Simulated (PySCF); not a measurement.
## Spinor energies of Bh⁸⁶⁺ (bohrium, charge +86)

Start: [Ar] 3d3; 3d3/2 filled at m_j = -1/2, +1/2, +3/2. Calculated with PySCF 2.14 in an even-tempered Gaussian basis (14 s from 38 bohr⁻², ratio 2.8; 13 p from 50 bohr⁻², ratio 2.8; 8 d from 50 bohr⁻², ratio 2.8; 3 f from 160 bohr⁻², ratio 3): generalised Hartree-Fock with the X2C-1e Hamiltonian and a Gaussian nucleus; one run each with spin-orbit coupling (SO) switched off, then screened by Boettger's factors.

| spinor shell | electrons | ε, spin-free (eV) | ε, screened SO (eV) | weight of nominal j (screened SO) | rms radius, screened SO (bohr) |
| --- | --- | --- | --- | --- | --- |
| 1s1/2 | 2 | -178000.9 | -177771.0 | 1.000 | 0.0118 |
| 2s1/2 | 2 | -41724.5 | -41643.5 | 1.000 | 0.0481 |
| 2p1/2 | 2 | -34205.1 | -40678.7 | 1.000 | 0.0395 |
| 3s1/2 | 2 | -15981.3 | -15955.9 | 1.000 | 0.120 |
| 3p1/2 | 2 | -13852.8 | -15576.6 | 1.000 | 0.113 |
| 3p3/2 | 4 | -13852.8 | -13291.3 | 1.000 | 0.134 |
| 3d3/2 | 3 | -12622.7 | -12851.5 | 1.000 | 0.112 |

Question: Where does 2p3/2 lie, and what is the 2p spin-orbit splitting (screened SO)?

Answer: At -32195.8 eV, 8482.9 eV above 2p1/2.

```
   quantity     spin-free   screened SO
E (hartree)  -32014.90214  -32285.64866
        M_J           3/2           3/2
       ⟨J²⟩         6.750         3.751
       ⟨L²⟩        12.000         7.641
       ⟨S²⟩         3.750         2.312
```

Each row is a mean over spinors that exchange with the open shell spreads, by up to 44.066 eV (3p1/2).

Breit and QED terms are absent; they matter most for the inner s and p1/2 levels.

Densities and radii are taken from the X2C orbitals without a picture-change correction, which distorts them close to the nucleus.

Without spin-orbit coupling the j labels of p, d and f shells carry no meaning; the spin-free column gives the mean over the occupied spinors of each nl shell, and its ⟨J²⟩ belongs to a mixture of degenerate components.

Time and hardware: of two timed runs behind this, the shorter took 7.5 s of wall time and the longer 16 s, on one thread of Arm Neoverse N1. The hosts were shared with other jobs. Work shared with other runs, such as the integrals, isn't counted.
